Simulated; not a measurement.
Reactions of Cl2FH5N2Si2, SMILES `N[SiH](F)[Si](N)(Cl)Cl`.

Calculated with an electronic-structure code (gas phase, PBE0-D4/def2-TZVP geometries, no zero-point term in ΔE). CCSD(T)/CBS adds triple-zeta CCSD(T) − MP2 to the extrapolated MP2 energy (def2 sets, frozen cores). This one scheme is used for every species. Functionals use def2-TZVPP. B3LYP here is the variant with VWN-RPA as its local correlation; programs differ in this. def2 core potentials past Kr. For Ge, Sb outer-core shells are correlated without core-valence functions, which leaves a few kJ/mol of doubt a bond. Scalar relativity is left out up to krypton. Each species was taken in one conformer, which may not be the lowest.

| reaction | CCSD(T)/CBS(def2) (kcal/mol) |
| --- | --- |
| `N[SiH](F)[Si](N)(Cl)Cl` + CH₃SH → `CS[SiH](N)F` + `N[SiH](Cl)Cl` | ? |
| `N[SiH](F)[Si](N)(Cl)Cl` + `N[SiH](N)F` → `N[Si@H](F)N[Si@H](N)F` + `N[SiH](Cl)Cl` | -21.2 |
| `N[SiH](F)[Si](N)(Cl)Cl` + CH₃OH → `CO[SiH](N)F` + `N[SiH](Cl)Cl` | ? |
| `N[SiH](F)[Si](N)(Cl)Cl` + HCl → `N[Si](Cl)(Cl)Cl` + `N[SiH2]F` | -24.7 |
| `N[SiH](F)[Si](N)(Cl)Cl` + `[NH2][GeH2][OH]` → `[NH2][GeH2][O][SiH](N)F` + `N[SiH](Cl)Cl` | -36.7 |
| `N[SiH](F)[Si](N)(Cl)Cl` + `[OH][SbH2]` → `N[SiH](F)[O][SbH2]` + `N[SiH](Cl)Cl` | -34.2 |

**Question.** Fill in the missing values. (Best estimate.)

**Answer.** The calculation gave: `N[SiH](F)[Si](N)(Cl)Cl` + CH₃SH → `CS[SiH](N)F` + `N[SiH](Cl)Cl`: -17.8 kcal/mol; `N[SiH](F)[Si](N)(Cl)Cl` + CH₃OH → `CO[SiH](N)F` + `N[SiH](Cl)Cl`: -29.6 kcal/mol.

Largest T1 diagnostic: 0.014, for `[OH][SbH2]`.

Wall times of runs on species here (2 to 14 atoms): PBE0-D4/def2-TZVPP single point (15 runs), 0.2 to 5.5 s each on 2 to 4 threads, plus one NVIDIA H100 GPU for 3 of the runs; PBE0-D4/def2-TZVP vibrational analysis (11 runs), 1.5 s to 3.2 min each on 2 to 4 threads. They ran on various AMD EPYC, Arm Neoverse and Intel Xeon processors (where recorded). Some hosts and some GPUs were shared with other jobs. The program was a development build.
